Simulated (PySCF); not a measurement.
Positional isomers: azulene hydroxy+boryl. All species are isolated molecules in the gas phase. One relaxed conformer stands for each flexible species; it need not be the lowest. Strings in code marks are SMILES.

The numbers are results of PBE-D3(BJ)/def2-TZVP // PBE0-D3(BJ)/def2-SVP in PySCF, not measurements. Delta-SCF ions had no search for a lower state. Excitations are Tamm–Dancoff values on a coarser integration grid. The basis has no diffuse functions, so Rydberg states are missing or too high.

```
species                HOMO–LUMO gap (eV)  LUMO (eV)  T1 excitation (TDA) (eV)  vertical ionisation energy (Delta-SCF) (eV)  S1–T1 gap (TDA) (eV)  S1 oscillator strength
---------------------  ------------------  ---------  ------------------------  -------------------------------------------  --------------------  ----------------------
`Bc1c(cccc2cccc-21)O`                1.86      -2.79                      1.71                                            –                  0.53                   0.018
`Bc1cc(O)cc2cccc-2c1`                1.76      -3.27                      1.56                                         7.29                  0.71                   0.035
`Bc1cc(O)ccc2cccc1-2`                1.52      -3.51                      1.38                                         7.37                  0.39                   0.007
`Bc1cc2cccc-2ccc1O`                  2.11      -3.21                      1.83                                         7.59                  0.80                   0.034
`Bc1ccc2cc(O)cc-2cc1`                1.86      -3.37                      1.70                                         7.56                  0.50                   0.007
`Bc1ccc2cc(O)cccc1-2`                1.97      -3.20                      1.83                                         7.44                  0.45                   0.007
`Bc1ccc2cccc(O)cc1-2`                1.98      -3.19                      1.83                                         7.44                  0.49                   0.010
`Bc1cccc2cc(O)cc-2c1`                2.29      -3.08                      2.03                                            –                  0.69                   0.016
```
